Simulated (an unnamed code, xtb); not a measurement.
Species: AsH2 (charge 0, doublet). SMILES: [AsH2]

Atoms: As1, H2, H3. Bonds: As1-H2, As1-H3.

Optimised bond lengths (Å) and angles (degrees) at several levels: GFN-FF with xtb; HF/def2-TZVP with the unnamed code; r2SCAN/def2-TZVP with the unnamed code.

| coordinate | GFN-FF | HF/def2-TZVP | r2SCAN/def2-TZVP |
|---|---|---|---|
| As1-H2 | 1.476 | ___ | 1.525 |
| H2-As1-H3 | 120.4 | ___ | 90.4 |

### Question
What belongs in the gaps?

### Answer

- As1-H2, HF/def2-TZVP: 1.515
- H2-As1-H3, HF/def2-TZVP: 92.9
